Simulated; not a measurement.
Consider the redistribution: `C=C[SiH](F)N[SiH2]F` + `O[Si](O)(F)F` → `C=C[SiH](F)F` + `O[Si](O)(F)N[SiH2]F`.

Gas-phase electronic energies from the program, PBE0-D4/def2-TZVP geometries. CBS: MP2 limit from def2 TZ/QZ plus the TZ coupled-cluster correction, frozen cores. DFT in def2-TZVPP. Each species was taken in one conformer, which may not be the lowest.

```tsv
level	ΔE (kJ/mol)
PBE-D4	-2.3
ωB97X-V	-2.8
```

Question: What does CCSD(T)/CBS give? (An estimate is asked.)

Answer: Computed: -1.1 kJ/mol. The listed levels differ from it by -1.2, -1.7 kJ/mol.

Largest T1 diagnostic among the species: 0.012.

CCSD(T)/CBS has its own doubt, a few kJ/mol and more with outer-core shells, so smaller differences from it don't rank the levels.

Wall times of runs on species here: PBE0-D4/def2-TZVP vibrational analysis (2 runs), 2.1 to 3.5 min each. They ran on 2 threads (processor not recorded). Development build of the program.
